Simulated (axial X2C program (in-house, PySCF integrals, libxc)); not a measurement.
# Nuclear properties of BrPBr⁺

Calculated with an axial X2C code built on PySCF integrals: two-component X2C with atomic mean-field Coulomb and Gaunt terms, Gaussian nuclei, basis Br dyall-av3z, P dyall-v3z with contracted cores.

Br–P–Br held linear, with bonds 2.213 and 2.213 Å (near the PBE0 minimum at charge 1 of the determinant lowest at the starting distance; the state shown can have its own minimum elsewhere, held linear; other orders of the atoms were not compared).

Input and command:
```json
{"zs": [35, 15, 35], "q": 1, "bas": ["dyall-av3z", "dyall-v3z", "dyall-av3z"], "r0": [2.25, 2.25], "symm": 1, "scan": ["PBE0", "HF", "PBE"], "levels": ["PBE0", "HF", "B3LYP"], "nst": 2}
```
```bash
python solin.py task.json out
```

Keys: zs atomic numbers; q charge; bas basis sets; r0 starting distance in Å; symm equal bonds; scan levels of the two-bond scan; levels methods; nst determinants followed.

Determinant lowest in the PBE0 search, Ω = 0 (closed shell), highest spinor 64% Br p, 17% P d, 10% P s:

```
level  qzz Br (a.u.)  qzz P (a.u.)
 PBE0          -1.37         -1.00
   HF          -1.13         -1.32
B3LYP          -1.46         -0.99
```

Determinant 0.28 eV from it at PBE0 and this distance, Ω = 2 (⟨Sz⟩ = 0.99, ⟨Lz⟩ = 1.01 at PBE0), spin on the atoms Br 0.22, P 0.55, Br 0.22:

```
level  A∥/gI Br (MHz)  qzz Br (a.u.)  A∥/gI P (MHz)  qzz P (a.u.)
 PBE0             255           5.99            447         -0.05
   HF             227           6.71            476         -0.47
B3LYP             255           5.95            455          0.01
```

A∥ (defined per Ω) follows by multiplying with gI = μI/(I μN); qzz is the electric field gradient, eQq0 = 234.96 MHz × Q/barn × qzz. The operators were transformed with the bare-nucleus X2C matrices; with these basis sets, hyperfine constants and field gradients can be off by tens of per cent, and where levels differ in sign neither size nor sign is settled.

(1) With Q(79Br) = 0.3087 barn (Q from Pyykkö, Mol. Phys. 2018), turn the PBE0 values of the first state into constants in MHz.

The molecule was held linear; bending was not examined, so a bent shape may lie lower.

Each state is one determinant with collinear spin, which with several unpaired electrons need not be a pure state. Unrestricted Hartree–Fock can overshoot spin polarisation at the nuclei. With several open shells hyperfine constants can be off by a factor of several. Open-shell Ω = 0 determinants with evenly filled partner blocks cannot be reached by this program, so the Ω shown need not be the lowest component. At HF a later determinant lies lower. States lie within half an eV, so the first need not be the ground state. PBE0 term energies can be off by some tenths of an eV.

Answers

(1) eQq0(79Br) = 234.96 × (0.3087) × (-1.37) = -99.4 MHz.

Timing: of two timed runs behind this (inputs of 3 atoms), the shorter took 2 s of wall time and the longer 3.3 s, on one thread of AMD EPYC 9R45 (Zen 5). The hosts were shared with other jobs.
